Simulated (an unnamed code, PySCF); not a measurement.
B(H)(Cl)2(HNMe2) (C₂H₈BCl₂N), SMILES CNC.ClBCl (of its parts, which are bonded in the computed structure), neutral, multiplicity 1. Atoms are numbered in the order given.

```xyz
14

B      0.7521     0.0744     0.0707
H      1.8325    -0.4557    -0.0775
Cl     0.6058     0.8653     1.7302
Cl     0.3213     1.1889    -1.3291
C     -0.1560    -2.0241    -1.0855
N     -0.3404    -1.1343     0.0723
C     -1.7383    -0.6869     0.2135
H     -0.8646    -2.8635    -1.0447
H     -0.3205    -1.4345    -1.9964
H      0.8754    -2.3966    -1.0899
H     -0.0922    -1.6482     0.9223
H     -2.4100    -1.5536     0.2867
H     -1.9927    -0.0777    -0.6622
H     -1.8109    -0.0627     1.1121
```

Coordinates come from a PBE0-D3(BJ)/def2-SVP optimisation. The structure was generated by enumeration; whether it is a known compound was not checked.

Two levels are set side by side: PBE-D3(BJ)/def2-SVP (unnamed code) and PBE0-D3(BJ)/def2-SVP (unnamed code). Each level has its own optimised geometry; the coordinates shown are those of the second. Frequencies come from the Hessian of PySCF at each geometry. Differences are taken from unrounded values.

| quantity | PBE0-D3(BJ) |
|---|---|
| mean bond length (Å) | 1.314 |
| bond B1–Cl3 (Å) | 1.844 |
| bond B1–Cl4 (Å) | 1.840 |
| bond B1–N6 (Å) | 1.629 |
| bond C5–N6 (Å) | 1.472 |
| bond N6–C7 (Å) | 1.475 |
| bond B1–H2 (Å) | 1.213 |
| bond C5–H8 (Å) | 1.099 |
| bond C5–H9 (Å) | 1.097 |
| bond C5–H10 (Å) | 1.097 |
| bond N6–H11 (Å) | 1.024 |
| bond C7–H12 (Å) | 1.099 |
| bond C7–H13 (Å) | 1.097 |
| bond C7–H14 (Å) | 1.096 |
| highest harmonic wavenumber (cm⁻¹) | 3505 |
| mean harmonic wavenumber (cm⁻¹) | 1388 |
| zero-point energy (kcal/mol) | 71.41 |

What does PBE-D3(BJ) give, and how far is it from PBE0-D3(BJ)? (Estimate from the structure and the level; the computed values follow.)


```
quantity                            PBE-D3(BJ)  PBE-D3(BJ) minus PBE0-D3(BJ)
----------------------------------  ----------  ----------------------------
mean bond length (Å)                     1.324                         0.010
bond B1–Cl3 (Å)                          1.854                         0.010
bond B1–Cl4 (Å)                          1.850                         0.010
bond B1–N6 (Å)                           1.645                         0.016
bond C5–N6 (Å)                           1.484                         0.012
bond N6–C7 (Å)                           1.487                         0.013
bond B1–H2 (Å)                           1.221                         0.009
bond C5–H8 (Å)                           1.107                         0.008
bond C5–H9 (Å)                           1.106                         0.008
bond C5–H10 (Å)                          1.105                         0.008
bond N6–H11 (Å)                          1.033                         0.009
bond C7–H12 (Å)                          1.107                         0.008
bond C7–H13 (Å)                          1.105                         0.008
bond C7–H14 (Å)                          1.105                         0.008
highest harmonic wavenumber (cm⁻¹)        3377                          -128
mean harmonic wavenumber (cm⁻¹)           1341                           -47
zero-point energy (kcal/mol)             69.00                         -2.41
```

GGA bonds tend to be longer and softer than those of functionals with exact exchange. Differences between two approximate levels are no errors against the true value.
